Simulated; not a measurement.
The numbers below are computed, except where a source is named.
Species: K4+. Configuration: [Ne] 3s2 3p2 4f1 (not the ground configuration). Code: a radial shooting solver on a logarithmic mesh with Libxc functionals. Model: Dirac Kohn-Sham, SOGGA, spin-unpolarised, spherical densities, point nucleus; open shells fill j = l - 1/2 first.

Spin-orbit splittings of the eigenvalues, e(l+1/2) - e(l-1/2), with zeta = 2 splitting/(2l+1) and mean radii in bohr:

| shell | occ. | splitting (eV) | zeta (eV) | <r> j=l-1/2 | <r> j=l+1/2 |
|---|---|---|---|---|---|
| 2p | 6 | 2.920 | 1.946 | 0.3470 | 0.3494 |
| 3p | 2 | 0.3908 | 0.2605 | 1.198 | 1.203 |
| 3d | 0 | 0.03731 | 0.01492 | 1.294 | 1.295 |
| 4p | 0 | 0.09019 | 0.06012 | 2.856 | 2.864 |
| 4f | 1 | 0.001122 | 0.0003206 | 3.352 | 3.352 |
| 5f | 0 | 0.0006419 | 0.0001834 | 6.069 | 6.069 |

Cost: the calculation behind this needed 0.14 s on one thread (processor not recorded).
